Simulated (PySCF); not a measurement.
A side-by-side comparison of computed properties.

First species: C2H7BS3Si.
Atom-mapped SMILES: `[SiH3:1][S:2][C@H:3]1[CH2:4][S:5][BH:6][S:7]1` (hydrogens: H8, H9, H10 on Si1; H11 on C3; H12, H13 on C4; H14 on B6)

Second species: Nb(NMe)F3, CH3F3NNb (singlet state).
SMILES: `C[N]=[Nb]([F])([F])[F]`

Levels: PBE0/def2-SVPD for dipole moment, HOMO energy, LUMO energy, HOMO–LUMO gap and static isotropic polarisability; TDDFT PBE0/def2-SVPD for lowest singlet excitation; TDA PBE0/def2-SVPD for lowest triplet excitation (Tamm–Dancoff); ΔSCF PBE0/def2-SVPD for vertical ionisation energy; PBE0-D3(BJ)/def2-SVP for rotational constant A and rotational constant C. Geometries: PBE0-D3(BJ)/def2-SVP. All species are isolated and taken at one optimised geometry (atoms past krypton carry core potentials, spin–orbit coupling is left out); the electronic structure was computed with PySCF and density fitting.

The conformers computed, where there is a choice (atom-mapped SMILES and torsion angles):
- `[SiH3:1][S:2][C@H:3]1[CH2:4][S:5][BH:6][S:7]1`: Si1–S2–C3–C4 -78°

(1) Which of the two has the higher HOMO energy, and by how much?

(2) Which has the higher rotational constant C?

(3) Which of the two has the higher static isotropic polarisability, and by how much?

(4) Which has the higher vertical ionisation energy?

(5) Which of the two has the higher LUMO energy, and by how much?

(6) Which of the two has the higher HOMO–LUMO gap, and by how much?

(7) Which of the two has the higher dipole moment, and by how much?

(8) Which of the two has the higher rotational constant A, and by how much?

## Answers

(1) The first: -7.17 eV against -8.26 eV, a difference of 1.09 eV.

(2) The second: 1.689 GHz against 0.719 GHz, a difference of 0.970 GHz.

(3) The first: 124.1 au against 59.4 au, a difference of 64.7 au.

(4) The second: 10.29 eV against 8.84 eV, a difference of 1.45 eV.

(5) The first: -1.18 eV against -1.54 eV, a difference of 0.36 eV.

(6) The second: 6.72 eV against 5.99 eV, a difference of 0.73 eV.

(7) The second: 2.09 D against 0.95 D, a difference of 1.14 D.

(8) The second: 2.718 GHz against 2.287 GHz, a difference of 0.431 GHz.

On the first: The polarisability is 18.39 Å³ as a volume (1 au = 0.148185 Å³), or 1.44 au for each of the 86 electrons. A dipole of 0.95 D is allowed in C1, and pure rotational transitions are dipole-allowed.

On the second: In wavenumbers S1 is 38100 cm⁻¹ (1 eV = 8065.54 cm⁻¹). S1 lies 1.99 eV below the HOMO–LUMO gap. Atoms past krypton carry effective core potentials; spin–orbit coupling is left out.

Wall time of the runs with 9 to 14 atoms in the input: PBE0-D3(BJ)/def2-SVP geometry optimisation (2 runs), 64 to 68 s each; TDDFT PBE0/def2-SVPD (2 runs), 84 s to 3.1 min each. They ran on one thread of Arm Neoverse V2 (where recorded). Each time covers all that its run computed. Some hosts were shared, so the times are rough.
